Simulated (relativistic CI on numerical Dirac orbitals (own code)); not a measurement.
Radial Dirac CI calculation of Rg¹⁸⁺.

Command:

```sh
python run_levels.py task.json out
```

Input:

```
atom Rg  Z=111  charge=18  electrons=93
nucleus A=282  rms_radius_fm=5.4470
hamiltonian dirac-coulomb  breit=off  qed=on  c_scale=1
orbitals kli  potential=per-configuration
slater_scale 1
correlation none
mixing on
grid step=0.0125 r_max=13.7
scf mixing=0.4 start=thomas-fermi max_iterations=150 tolerance=2e-08 node_fill=0.05
configurations
  [Rn] 5f7
end
```

Output:

```
SCF 1: [Rn] 5f7
 iter      energy (Ha)   residual   last orbital (Ha)
    1    -45996.305979   3.62e+00    -11.48192
    2    -46062.758201   1.01e+00    -13.24258
    3    -46072.877302   2.94e-01    -14.00557
    4    -46073.425460   4.67e-02    -14.03354
    5    -46073.430702   1.23e-02    -13.98022
    6    -46073.433825   2.68e-03    -13.94749
    7    -46073.434099   1.24e-03    -13.94988
    8    -46073.434359   7.75e-06    -13.95235
    9    -46073.434357   5.87e-06    -13.95235
   10    -46073.434357   4.78e-08    -13.95236
   11    -46073.434357   1.31e-09    -13.95236
orbital energies (Ha): 5p3/2 -30.2155  5d3/2 -24.5260  5d5/2 -23.4027  6s -17.7604  6p1/2 -16.1873  6p3/2 -13.9524  5f5/2 -16.5547  5f7/2 -16.2887
configuration averages (Ha): Dirac-Coulomb, Breit, QED
  5f7                         -46073.434357    0.000000   55.335412
levels: no., configuration, term, J, E (cm-1), weight
   1 5f7                    6P*  7/2              0.0  0.25
   2 5f7                    8S*  7/2          33603.9  0.28
   3 5f7                    4D*  5/2          56539.8  0.20
   4 5f7                    4H*  9/2          58472.5  0.23
   5 5f7                    4H*  7/2          66764.3  0.17
   6 5f7                    4K*  17/2         67032.0  0.32
   7 5f7                    6P*  3/2          71516.3  0.29
   8 5f7                    6I*  11/2         71667.9  0.21
   9 5f7                    4H*  13/2         75475.7  0.20
  10 5f7                    6F*  9/2          78743.5  0.15
  11 5f7                    6I*  15/2         82357.5  0.28
  12 5f7                    4D*  7/2          86482.0  0.24
  13 5f7                    6D*  5/2          88511.2  0.19
  14 5f7                    6G*  11/2         90443.3  0.23
lowest total energy -46019.104259 Ha
end: converged
```

Against the reference input this run has: nuclear radius 5.447 fm, Breit term off, start potential thomas-fermi. The reference run ends at -45925.631610 Ha with Breit and QED terms. With a changed speed of light or nuclear radius the levels are not those of the real ion, and the QED model is not rescaled.
